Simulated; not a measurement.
Reactions of CH$_{7}$AlClNSi (`C[SiH](Cl)[NH][AlH2]`).

Computed with an electronic-structure code on PBE0-D4/def2-TZVP structures; ΔE is electronic, products minus reactants. CBS: MP2 limit from def2 TZ/QZ plus the TZ coupled-cluster correction, frozen cores. This one scheme is used for every species, atoms too. Open shells (•) are unrestricted, without spin–orbit coupling. Spin–orbit coupling would lower the free atoms: a little for Al, C, Cl, Si. One conformer a species, not always the lowest.

(1) Order these by ΔE at CCSD(T)/CBS, lowest first. (Estimate.)
A. `C[SiH](Cl)[NH][AlH2]` + `OC=S` → `C[SiH](Cl)OC=S` + `[NH2][AlH2]`
B. `C[SiH](Cl)[NH][AlH2]` + SiH₄ → `C[SiH]([SiH3])[NH][AlH2]` + HCl
C. `C[SiH](Cl)[NH][AlH2]` + `CBC` → `CB[CH2][AlH2]` + `C[SiH](N)Cl`
D. `C[SiH](Cl)[NH][AlH2]` → `[NH2][AlH][CH2][SiH2]Cl`
E. `C[SiH](Cl)[NH][AlH2]` → Al• + C• + Cl• + 7 H• + N• + Si•
F. `C[SiH](Cl)[NH][AlH2]` → `C[NH][AlH2]` + `[SiH]Cl`
G. `C[SiH](Cl)[NH][AlH2]` + `S[SiH2]Cl` → `C[SiH](Cl)S[SiH2]Cl` + `[NH2][AlH2]`
H. `C[SiH](Cl)[NH][AlH2]` + `[AlH2][O]C=S` → `C[SiH](Cl)OC=S` + `[AlH2][NH][AlH2]`

Largest T1 diagnostic: 0.018, for Al•.

Results:

(1) A (-0.26 eV), G (0.00 eV), H (+0.16 eV), D (+0.56 eV), C (+0.79 eV), B (+1.27 eV), F (+3.76 eV), E (+42.20 eV).

Wall-clock times of runs on species here: PBE0-D4/def2-TZVP vibrational analysis (12 runs), 1.5 s to 2.7 min each. They ran on 2 threads of various AMD EPYC and Intel Xeon processors (where recorded), plus one NVIDIA H100 GPU for one of the runs. Some shared hosts and GPUs; development build.
